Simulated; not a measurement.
The bohrium ion Bh8+, configuration [Rn] 5f13.

Calculated with a radial shooting solver on a logarithmic mesh with Libxc functionals: scalar-relativistic Kohn-Sham, PBE, spin-polarised, spherical densities, finite nucleus; open shells are filled with parallel spins first (spin-orbit coupling, left out, can overturn this in heavy ions); Fermi nuclear charge, rms radius 5.97 fm (estimated from 0.836 A^(1/3) + 0.57 fm).

Energy parts (eV):
part                       energy
total                 -1128315.55
kinetic                1439164.42
electron-nucleus      -2947368.61
Hartree                 396790.72
exchange-correlation    -16902.07

Orbitals (lengths in bohr, moments of r in powers of bohr; r(max) is where P^2 peaks):
orbital	occ.	eigenvalue (eV)	r(max)
1s down	1	-169977.7	0.005940
1s up	1	-169977.7	0.005940
2s up	1	-33930.87	0.03748
2s down	1	-33930.86	0.03748
2p up	3	-26324.86	0.03389
2p down	3	-26324.85	0.03389
3s up	1	-9054.066	0.1077
3s down	1	-9053.844	0.1077
3p up	3	-7009.339	0.1147
3p down	3	-7009.094	0.1147
3d up	5	-5642.538	0.09467
3d down	5	-5642.340	0.09467
4s up	1	-2594.050	0.2386
4s down	1	-2593.908	0.2386
4p up	3	-1930.799	0.2632
4p down	3	-1930.685	0.2632
4d up	5	-1409.964	0.2657
4d down	5	-1409.834	0.2657
4f up	7	-908.0367	0.2250
4f down	7	-907.8253	0.2250
5s up	1	-720.7078	0.4789
5s down	1	-720.1054	0.4788
5p up	3	-503.0332	0.5427
5p down	3	-502.2911	0.5426
5d up	5	-317.5548	0.5993
5d down	5	-316.7554	0.5991
6s up	1	-204.8415	0.9653
6s down	1	-204.2707	0.9658
6p up	3	-146.6000	1.154
5f up	7	-146.2920	0.6804
6p down	3	-146.2146	1.155
5f down	6	-145.5328	0.6803
6d up	0	-96.9373	1.431
6d down	0	-96.7229	1.434
7s up	0	-87.4099	1.970
7s down	0	-87.2861	1.972

The highest occupied level is 5f down at -145.53 eV. Summed over all electrons, <r^2> = 32.88 bohr^2, which gives a Langevin (diamagnetic) susceptibility term of -26 x 10^-6 cm^3/mol. The density falls to 0.001 e/bohr^3 at r = 2.61 bohr. For comparison, the ionisation energy in NIST's Atomic Spectra Database is 148 eV (theoretical). In exact Kohn-Sham theory the highest level is minus the ionisation energy, but local and semilocal functionals leave it too shallow, through self-interaction and a potential that decays too fast; potentials with the right tail come closer. The electron density at the nucleus is 2.567e+07 e/bohr^3 (large components only). The spin density at the nucleus is -7.08 e/bohr^3 (1s 0.01, 2s -1.93, 3s -13.29, 4s 12.30, 5s -32.92, 6s 28.74).

Timing: the calculation behind this needed 0.36 s (wall time) on one thread (processor not recorded).
